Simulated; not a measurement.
A set of 12 reactions (ligand exchange), with CCSD(T)/CBS values in kJ/mol:

```csv
reaction,ΔE
`[AlH2][SiH2]P` + H–F → `F[SiH2]P` + `[AlH3]`,-115.9
`FC[SiH](F)Cl` + `[NH2][GeH3]` → `F[SiH](Cl)[NH][GeH3]` + `CF`,-106.6
`C=[CH][GeH2][OH]` + `N[SiH](O)F` → `[OH][GeH2][NH][SiH](O)F` + `C=C`,-45.0
`COBO` + HBr → `COBBr` + H₂O,45.6
`FBC[CH2][AlH2]` + `CC[SeH]` → `CC[Se]BF` + `C[CH2][AlH2]`,-73.2
`[NH]=[Ta]([NH2])([OH])[Cl]` + NH₃ → `[NH]=[Ta]([NH2])([NH2])[OH]` + HCl,90.8
`F[Si](S)(Cl)Cl` + NH₃ → `N[Si](F)(Cl)Cl` + H₂S,-13.9
`[SiH3][S][SbH][SiH3]` + H–F → `[F][SbH][SiH3]` + `[SiH3]S`,40.4
`CB[SiH2]N` + `[NH2][GeH2][OH]` → `N[SiH2][O][GeH2][NH2]` + `BC`,-157.6
`[OH][Hf]([F])([F])[F]` + H₂S → `[OH][Hf]([F])([F])[SH]` + H–F,81.7
`C=C[Si](N)(N)F` + `C=N` → `C=N[Si](N)(N)F` + `C=C`,-44.5
`[NH2][Cd][Cl]` + NH₃ → `[NH2][Cd][NH2]` + HCl,135.5
```

Program: an electronic-structure code. Geometries: PBE0-D4/def2-TZVP. ΔE: electronic, gas phase. CCSD(T)/CBS is the MP2 limit (def2-TZVPP, def2-QZVPP) plus CCSD(T) − MP2 in def2-TZVPP, frozen cores. This one scheme is used for every species. Functionals use def2-TZVPP. B3LYP here is the variant with VWN-RPA as its local correlation; programs differ in this. Elements past krypton have def2 core potentials. For Br, Cd, Ge, Hf, Sb, Se, Ta outer-core shells are correlated without core-valence functions, which leaves a few kJ/mol of doubt a bond. Scalar relativity is left out up to krypton. Each species was taken in one conformer, which may not be the lowest.

Task: Give the mean, mean absolute and largest difference (level minus CCSD(T)/CBS, kJ/mol) for: PBE-D4, PBE0-D4, B3LYP-D4, B2PLYP, PBE, PBE0, B3LYP, HF/def2-TZVPP, MP2/def2-TZVPP, SCS-MP2/def2-TZVPP, CCSD(T)/def2-TZVPP, SCS-MP2/def2-QZVPP, MP2/CBS(def2), CCSD/CBS(def2). (An estimate is asked.)

Result: The calculation gave: 
```tsv
level	mean	mean absolute	largest
PBE-D4	5.6	8.3	22.2
PBE0-D4	4.7	4.8	15.6
B3LYP-D4	-0.1	4.2	-13.4
B2PLYP	-1.1	5.7	-16.8
PBE	5.6	10.0	26.5
PBE0	4.8	6.4	17.7
B3LYP	-0.1	8.3	-30.5
HF/def2-TZVPP	-3.4	15.7	-32.6
MP2/def2-TZVPP	-1.3	4.8	13.9
SCS-MP2/def2-TZVPP	-2.4	4.6	-13.0
CCSD(T)/def2-TZVPP	-0.6	2.1	-7.5
SCS-MP2/def2-QZVPP	-2.3	4.0	-13.8
MP2/CBS(def2)	-0.7	5.2	15.2
CCSD/CBS(def2)	-0.5	2.4	-4.9
```

The largest T1 diagnostic in the set is 0.018, for `[NH]=[Ta]([NH2])([NH2])[OH]` (customary mark 0.02).

CCSD(T)/CBS is a level of theory with its own doubt, and the functionals carry their triple-zeta basis error, so these figures describe this set and don't rank the functionals.

Wall times of runs on species here (2 to 13 atoms): PBE-D4/def2-TZVPP single point (41 runs), 0.2 to 6 s each on 2 to 4 threads, plus one NVIDIA H100 GPU for 3 of the runs; B3LYP-D4/def2-TZVPP single point (41 runs), 0.25 to 9.5 s each on 2 to 4 threads, plus one NVIDIA H100 GPU for 3 of the runs; PBE0-D4/def2-TZVP relaxation (41 runs), 0.6 s to 2.5 min each on 2 to 4 threads, plus one NVIDIA H100 GPU for 3 of the runs; PBE0-D4/def2-TZVP vibrational analysis (31 runs), 0.8 s to 5.6 min each on 2 to 4 threads. They ran on various AMD EPYC, Arm Neoverse and Intel Xeon processors (where recorded). Some hosts and some GPUs were shared, so the times are rough. The program was a development build.
